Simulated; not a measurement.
Reactions of FHOSi, SMILES `O[Si]F`.

Program: an electronic-structure code. Geometries: PBE0-D4/def2-TZVP. ΔE: electronic, gas phase. CCSD(T)/CBS is the MP2 limit (def2-TZVPP, def2-QZVPP) plus CCSD(T) − MP2 in def2-TZVPP, frozen cores. Small cases extrapolate CCSD(T) itself. Scalar relativity is left out up to krypton. Each species was taken in one conformer, which may not be the lowest.

(1) Order these by ΔE at CCSD(T)/CBS, lowest first. (Best estimate.)
A. `O[Si]F` + `[F][Zn][CH2]S` → `O[Si]S` + `F[CH2][Zn][F]`
B. `O[Si]F` + `F[Si]([SiH3])([SiH3])Cl` → `F[Si]F` + `O[Si]([SiH3])([SiH3])Cl`
C. `O[Si]F` + HCl → `F[Si]Cl` + H₂O
D. `O[Si]F` + `CCB(C)[SiH3]` → `CC[Si]O` + `CB(F)[SiH3]`
E. `O[Si]F` + HCl → `O[Si]Cl` + H–F

Largest T1 diagnostic: 0.016, for `F[CH2][Zn][F]`.

Extrapolated directly: `O[Si]F` + HCl → `F[Si]Cl` + H₂O; `O[Si]F` + HCl → `O[Si]Cl` + H–F.

## Answers

(1) B (+0.6 kcal/mol), C (+3.6 kcal/mol), E (+9.7 kcal/mol), D (+14.8 kcal/mol), A (+36.5 kcal/mol).

Wall-clock times of runs on species here: PBE0-D4/def2-TZVP vibrational analysis (14 runs), 0.8 s to 3.5 min each. They ran on 2 to 4 threads of various AMD EPYC and Arm Neoverse processors (where recorded), plus one NVIDIA H100 GPU for one of the runs. Some shared hosts and GPUs; development build.
